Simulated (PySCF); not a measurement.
PySCF was given this input:
```python
from pyscf import gto, scf, dft

mol = gto.Mole()
mol.atom = '''
    Cl   -1.709449   -0.323751    0.003401
    Si   -0.006771    0.592767    0.008574
    Cl    1.716406   -0.284431   -0.009539
    H    -0.023478    2.040367   -0.015683
'''
mol.basis = 'def2-svp'
mol.charge = 1
mol.spin = 0
mol.verbose = 4
mol.build()

mf = dft.RKS(mol)
mf.xc = 'tpssh'
mf.kernel()
```

**Question.** What does this run give for the HOMO energy, nuclear repulsion energy, total energy, Mulliken (on the basis functions themselves) charges in atom order, number of basis functions, HOMO-LUMO gap?

**Answer.** 
- HOMO energy: -15.47 eV
- nuclear repulsion energy: 186.2134 Eh
- total energy: -1209.9120 Eh
- Mulliken (on the basis functions themselves) charges in atom order: Cl1 0.07, Si2 0.78, Cl3 0.07, H4 0.09
- number of basis functions: 59
- HOMO-LUMO gap: 6.11 eV
